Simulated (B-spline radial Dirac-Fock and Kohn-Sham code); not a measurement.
**X-ray scattering factor of Db⁹⁶⁺**

System: the Db⁹⁶⁺ ion, 1s2 2s2 2p5 (predicted ground configuration).

Model: relativistic Hartree-Fock (Dirac-Fock) wave functions, averaged over the configuration. Program: a radial finite-basis atomic code. f₀ is the Fourier transform of the spherical electron density, S the Waller-Hartree incoherent function, and s = sin θ/λ. The electron scattering factor follows from the Mott-Bethe formula f_e = 0.023934 Å⁻¹·(Z − f₀)/s².

| s (Å⁻¹) | f₀ | S | f_e (Å) |
| --- | --- | --- | --- |
| 0 | 9.000 | 0.000 | – |
| 0.05 | 9.000 | 0.000 | 919.069 |
| 0.1 | 8.999 | 0.002 | 229.769 |
| 0.15 | 8.997 | 0.004 | 102.121 |
| 0.2 | 8.995 | 0.006 | 57.445 |
| 0.25 | 8.992 | 0.010 | 36.766 |
| 0.3 | 8.989 | 0.014 | 25.533 |
| 0.35 | 8.985 | 0.019 | 18.759 |
| 0.4 | 8.980 | 0.025 | 14.363 |
| 0.45 | 8.975 | 0.031 | 11.349 |
| 0.5 | 8.969 | 0.039 | 9.194 |
| 0.6 | 8.955 | 0.056 | 6.385 |
| 0.7 | 8.939 | 0.076 | 4.692 |
| 0.8 | 8.921 | 0.099 | 3.593 |
| 0.9 | 8.900 | 0.125 | 2.840 |
| 1 | 8.877 | 0.154 | 2.301 |
| 1.1 | 8.852 | 0.185 | 1.902 |
| 1.2 | 8.824 | 0.220 | 1.599 |
| 1.4 | 8.762 | 0.297 | 1.175 |
| 1.6 | 8.690 | 0.384 | 0.900 |
| 1.8 | 8.611 | 0.482 | 0.712 |
| 2 | 8.523 | 0.588 | 0.577 |
| 2.5 | 8.271 | 0.891 | 0.370 |
| 3 | 7.979 | 1.237 | 0.258 |
| 3.5 | 7.652 | 1.614 | 0.190 |
| 4 | 7.301 | 2.011 | 0.146 |
| 5 | 6.552 | 2.825 | 0.094 |
| 6 | 5.792 | 3.614 | 0.066 |

f₀ starts at the number of electrons, 9. The sum of ⟨r²⟩ over the electrons is 0.01684 bohr². For an ion f_e diverges as s goes to zero, because of the net charge.

Values without a named source are computed, but for edge energies of neutral atoms, which are taken from tables.
